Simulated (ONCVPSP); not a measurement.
revPBE ONCV dataset for Co, scalar-relativistic all-electron reference.

- Element: Co
- Generator: ONCVPSP 4.0.1
- Type: optimised norm-conserving Vanderbilt (ONCV)
- Functional: revPBE
- Relativity: scalar-relativistic
- Frozen core: [Ar]
- Valence charge: 9
- Reference configuration: 3d7 4s2
- Partial waves: 4s: rc 2.15 bohr, ncon 4, nbas 8, qcut 3.7 1/bohr, 2 projectors, debl 2.5 Ha; p scattering state at 0.15 Ha: rc 1.90 bohr, ncon 3, nbas 6, qcut 4.3 1/bohr, 3 projectors, debl 2.8 Ha; 3d: rc 1.70 bohr, ncon 5, nbas 10, qcut 9.3 1/bohr, 1 projector
- Local potential: polynomial inside 1.20 bohr (lpopt 5, dvloc0 0 Ha)
- Core correction: Teter function fitted to the true core (icmod 2), fcfact 0.5

All-electron outer shells of the reference configuration (revPBE, scalar-relativistic, ld1.x):

| shell | level (eV) | outermost node (bohr) | outermost maximum (bohr) |
| --- | --- | --- | --- |
| 3p | -65.63 | 0.28 | 0.68 |
| 3d | -8.15 | – | 0.66 |
| 4s | -5.40 | 0.96 | 2.32 |

Results:

| Property | Result |
| --- | --- |
| Cutoffs needed | 37 Ha and 41 Ha (the cutoffs (Ha) at which the residual kinetic energy of the hardest occupied pseudo-wave falls to 1 and 0.1 mHa per electron) |
| Ghost test | ghosts flagged at negative energy: p at -1180.8 eV, s at -1.19 eV; GHOST(+) flagged for p at 200.4 eV, p at 584.9 eV; a true bound ghost makes a file unfit for plane-wave use |
| Configuration tests | 4 of 4 tests not solved or not reliable |
| rms error of d²Exc/dni dnj | 9.40 mHa without and 3.17 mHa with the model core |

Generation and tests took about 2.3 s on one core of a shared server CPU.
